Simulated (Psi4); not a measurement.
C₄H₅Si, charge +1, singlet, geometry from GFN2-xTB (a state made from the parent by changing its charge). Base run: Psi4 with CCSD(T)/STO-3G.

Input for Psi4:
```
memory 2 GB

molecule mol {
1 1
C    -0.587223   -1.342331   -0.016655
C     0.724839   -1.115559   -0.214029
Si    1.004106    0.745844   -0.102624
C    -0.829713    1.037659    0.224748
C    -1.438904   -0.162664    0.223734
H    -1.031313   -2.325599   -0.026554
H     1.442158   -1.897727   -0.398608
H     2.163140    1.606766   -0.221082
H    -1.348344    1.967412    0.389020
H    -2.497121   -0.295300    0.387175
}

set {
  basis sto-3g
  reference rhf
}

energy('ccsd(t)')
print_variables()
```

Variants of this job, named by their change:

```tsv
change	ΔE vs base (kcal/mol)	MP2 correlation (Eh)	basis functions	outcome
base	0.000	-0.28209	34	converged
method = cepa(1)	-	-	34	stopped with an error
method = scs-mp2	35.44	-0.28209	34	converged
method = mp2	43.38	-0.28203	34	converged
method = fno-ccsd(t)	-	-	34	stopped with an error
puream = on	0.000	-0.28209	34	converged
method = mp4	-	-	34	stopped with an error
puream = off	0.000	-0.28209	34	converged
cc_type = df	-	-	34	stopped with an error
freeze_core = on	[?]	[?]	34	converged
```

### Question
Fill in the missing entries.

### Answer

- freeze_core = on, ΔE vs base (kcal/mol): 3.13
- freeze_core = on, MP2 correlation (Eh): -0.27667

- method = cepa(1): ended with `Fatal Error: ndocc must be less than nvirt`
- method = fno-ccsd(t): ended with `Fatal Error: ndocc must be less than nvirt`
- method = mp4: ended with `Fatal Error: ndocc must be less than nvirt`
